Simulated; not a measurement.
Ideal-gas functions of C₂H₄FNSi (`C[SiH](F)C#N`) at 400 K and 1 bar, from a frequency run at PBE0-D4/def2-TZVP.

Molar mass 89.14 g/mol, point group C1 (symmetry number 1), electronic degeneracy 1, moments of inertia 84.097, 174.31, 232.15 u Å². Harmonic wavenumbers (cm⁻¹, unscaled): 129, 148, 180, 241, 360, 384, 580, 689, 746, 776, 846, 893, 940, 1287, 1440, 1442, 2275, 2338, 3056, 3142, 3149.

Use S(trans) = R[1.5 ln M + 2.5 ln T − 1.1517]; rotational temperatures θ = 24.2544 K / I; S(rot) = R[ln(√π/σ · √(T³/θAθBθC)) + 1.5]; for each mode x = 1.438777 ν̃/T, S = R[x/(eˣ − 1) − ln(1 − e⁻ˣ)] and H = RT x/(eˣ − 1); 1 cm⁻¹ = 0.0119627 kJ/mol; R = 8.31446 J/(mol·K).

Problem. By hand: the entropy, in J/(mol·K).

Solution. Translation 171.0. Rotation: θ = 0.2884, 0.1391, 0.1045 K, giving 114.7. Vibration, mode by mode: 14.77, 13.65, 12.07, 9.76, 6.72, 6.26, 3.56, 2.62, 2.22, 2.04, 1.67, 1.46, 1.28, 0.46, 0.29, 0.29, 0.02, 0.02, 0.00, 0.00, 0.00, in all 79.2. Electronic 0.0. Sum 364.9 J/(mol·K).

Problem. By hand: H − E and G − E in kJ/mol, counted from the electronic energy.

Solution. Zero-point energy ½ × 25041 × 0.0119627 = 149.8; thermal vibration 17.5; translation, rotation and pV give 4 RT = 13.3. H − E = 180.6 kJ/mol, and G − E = 180.6 − 400 × 364.9/1000 = 34.6 kJ/mol.

Vibration gives 22 % of the entropy, 28.4 J/(mol·K) of it from the modes under 150 cm⁻¹: soft modes count most, and the harmonic formula is weakest for them. The sum counts one conformer and one mirror image; others add a mixing term.

Wall-clock times of runs on this molecule (9 atoms): PBE0-D4/def2-TZVP relaxation, 30 s; PBE0-D4/def2-TZVP vibrational analysis, 3.3 min. They ran on 2 threads (processor not recorded). The program was a development build.
